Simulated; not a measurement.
S I, 16 electrons, occupied as [Ne] 3s2 3p4 (the NIST ground configuration). Calculated with a radial shooting solver on a logarithmic mesh with Libxc functionals: scalar-relativistic Kohn-Sham, LDA (Slater exchange, Perdew-Wang correlation), spin-polarised, spherical densities, finite nucleus; open shells are filled with parallel spins first; Fermi nuclear charge, rms radius 3.2611 fm.

Local quantities along the radius. ELF = 1/(1 + alpha^2) is the electron localisation function; alpha = (tau - tau_W)/tau_unif compares the Pauli kinetic energy density with that of the uniform gas (summed over spins); s = |grad rho|/(2 (3 pi^2)^(1/3) rho^(4/3)) is the reduced gradient; r v_xc is r times the local exchange-correlation potential of spin up (hartree bohr). tau is taken from the large components.

r (bohr)	ELF	alpha	s	r v_xc
0.003546	1.000	0.01047	0.4283	-0.04775
0.00403	1.000	0.01061	0.4252	-0.05397
0.004544	1.000	0.01079	0.4231	-0.06049
0.005164	1.000	0.01103	0.4217	-0.06826
0.005822	1.000	0.01130	0.4212	-0.07639
0.006617	1.000	0.01165	0.4214	-0.08604
0.007461	1.000	0.01205	0.4224	-0.09610
0.00848	1.000	0.01256	0.4244	-0.1080
0.009561	1.000	0.01314	0.4271	-0.1203
0.01078	1.000	0.01383	0.4306	-0.1338
0.01225	1.000	0.01473	0.4354	-0.1497
0.01381	1.000	0.01575	0.4410	-0.1659
0.0157	1.000	0.01709	0.4483	-0.1848
0.0177	1.000	0.01864	0.4564	-0.2039
0.02012	1.000	0.02072	0.4667	-0.2258
0.02269	0.999	0.02319	0.4780	-0.2477
0.02578	0.999	0.02658	0.4923	-0.2724
0.02907	0.999	0.03073	0.5080	-0.2966
0.03278	0.999	0.03620	0.5262	-0.3216
0.03725	0.998	0.04412	0.5491	-0.3488
0.042	0.997	0.05443	0.5741	-0.3742
0.04774	0.995	0.07007	0.6051	-0.4008
0.05382	0.992	0.09147	0.6389	-0.4245
0.06117	0.984	0.1258	0.6800	-0.4478
0.06897	0.970	0.1752	0.7233	-0.4671
0.07839	0.937	0.2585	0.7728	-0.4843
0.08839	0.872	0.3827	0.8184	-0.4970
0.09966	0.751	0.5757	0.8553	-0.5065
0.1133	0.561	0.8841	0.8694	-0.5144
0.1277	0.385	1.263	0.8387	-0.5220
0.1451	0.266	1.662	0.7415	-0.5338
0.1636	0.228	1.840	0.5994	-0.5525
0.186	0.258	1.695	0.4419	-0.5837
0.2097	0.354	1.351	0.3387	-0.6234
0.2383	0.512	0.9772	0.2963	-0.6736
0.2687	0.659	0.7191	0.3085	-0.7230
0.303	0.765	0.5548	0.3531	-0.7694
0.3444	0.829	0.4545	0.4233	-0.8101
0.3883	0.857	0.4086	0.5057	-0.8354
0.4413	0.862	0.4006	0.6127	-0.8452
0.4976	0.840	0.4371	0.7348	-0.8364
0.5655	0.762	0.5582	0.8904	-0.8082
0.6376	0.586	0.8411	1.048	-0.7680
0.7247	0.299	1.531	1.165	-0.7208
0.8171	0.131	2.577	1.097	-0.6892
0.9212	0.095	3.080	0.7870	-0.6879
1.047	0.173	2.188	0.4389	-0.7252
1.181	0.418	1.180	0.3188	-0.7818
1.342	0.711	0.6380	0.3597	-0.8439
1.513	0.831	0.4508	0.4619	-0.8898
1.719	0.865	0.3950	0.5957	-0.9172
1.939	0.860	0.4039	0.7383	-0.9200
2.203	0.828	0.4559	0.9169	-0.8983
2.484	0.771	0.5453	1.123	-0.8570
2.801	0.679	0.6879	1.388	-0.7984
3.183	0.536	0.9302	1.769	-0.7209
3.589	0.373	1.297	2.268	-0.6384
4.079	0.208	1.953	3.042	-0.5447
4.6	0.098	3.028	4.129	-0.4559
5.228	0.036	5.165	5.941	-0.3642
5.894	0.012	9.152	8.694	-0.2846
6.699	0.003	18.40	13.68	-0.2093
7.553	0.001	38.91	21.98	-0.1497

On this mesh the ELF has minima near r = 0.16, 0.92 bohr, which separate the shells, and maxima near 0.44 (0.86), 1.7 (0.87).

Run time: the calculation behind this took 0.09 s (wall time) on one thread of Arm Neoverse V2. The host was shared, so the time is rough.
